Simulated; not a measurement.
The mercury ion Hg4+, 76 electrons, occupied as [Xe] 4f14 5d8.

All-electron calculation, scalar-relativistic Kohn-Sham, LDA (Slater exchange, Perdew-Wang correlation), spin-polarised, spherical densities, point nucleus; open shells are filled with parallel spins first (spin-orbit coupling, left out, can overturn this in heavy ions). Program: a radial shooting solver on a logarithmic mesh with Libxc functionals.

Energy parts (eV):
part                       energy
total                  -533553.45
kinetic                 598985.28
electron-nucleus      -1325774.53
Hartree                 202975.22
exchange-correlation     -9739.42

Orbitals (lengths in bohr, moments of r in powers of bohr; <r^-3> diverges for s and p1/2; r(max) is where P^2 peaks):
orbital  occ.  eigenvalue (eV)       <r^4>  <r^-3>      <r>   r(max)
1s up       1        -83173.42   3.996e-07       -  0.01659  0.01023
1s down     1        -83173.42   3.996e-07       -  0.01659  0.01023
2s up       1        -14784.71  0.00005829       -  0.06995  0.05917
2s down     1        -14784.53  0.00005829       -  0.06995  0.05917
2p up       3        -12759.48  0.00004764   26770  0.06330  0.04907
2p down     3        -12759.32  0.00004764   26770  0.06330  0.04907
3s up       1        -3547.271    0.002104       -   0.1808   0.1668
3s down     1        -3547.176    0.002104       -   0.1808   0.1668
3p up       3        -2962.325    0.002323    6151   0.1822   0.1665
3p down     3        -2962.225    0.002323    6151   0.1822   0.1665
3d up       5        -2346.414    0.001783   758.8   0.1651   0.1354
3d down     5        -2346.273    0.001783   758.8   0.1651   0.1355
4s up       1        -819.2856     0.04679       -   0.3994   0.3757
4s down     1        -819.0960     0.04678       -   0.3994   0.3758
4p up       3        -627.4692     0.06273    1494   0.4257   0.3959
4p down     3        -627.2785     0.06268    1494   0.4257   0.3959
4d up       5        -400.0079     0.08593   161.7   0.4491   0.4028
4d down     5        -399.7839     0.08576   161.7   0.4490   0.4028
5s up       1        -169.6086       1.170       -   0.8968   0.8259
5s down     1        -168.5012       1.163       -   0.8953   0.8247
4f up       7        -147.6301      0.1582   31.76   0.4823   0.3659
4f down     7        -147.3358      0.1566   31.81   0.4816   0.3658
5p up       3        -117.3437       2.086   268.6    1.026   0.9245
5p down     3        -116.0532       2.080   270.2    1.025   0.9229
5d up       5         -58.1446       6.773   18.82    1.338    1.133
5d down     3         -56.7770       6.927   18.79    1.342    1.132
6s up       0         -46.5825       33.21       -    2.089    1.922
6s down     0         -45.7311       34.41       -    2.106    1.932
6p up       0         -34.7074       66.79   44.16    2.482    2.281
6p down     0         -34.1203       69.70   42.60    2.509    2.300
6d up       0         -21.2665       239.5   3.290    3.394    3.138
6d down     0         -21.0052       250.6   3.201    3.435    3.176
5f up       0         -18.5314       156.4  0.6008    2.894    2.439
5f down     0         -18.0203       178.0  0.5275    2.995    2.543

The highest occupied level is 5d down at -56.777 eV. Summed over all electrons, <r^2> = 33.89 bohr^2, which gives a Langevin (diamagnetic) susceptibility term of -26.8 x 10^-6 cm^3/mol. For comparison, the ionisation energy in NIST's Atomic Spectra Database is 61.2 eV (measured). In exact Kohn-Sham theory the highest level is minus the ionisation energy, but local and semilocal functionals leave it too shallow, through self-interaction and a potential that decays too fast; potentials with the right tail come closer. The density falls to 0.001 e/bohr^3 at r = 3.07 bohr.

Cost: the calculation behind this took 0.3 s (wall time) on one thread (processor not recorded).
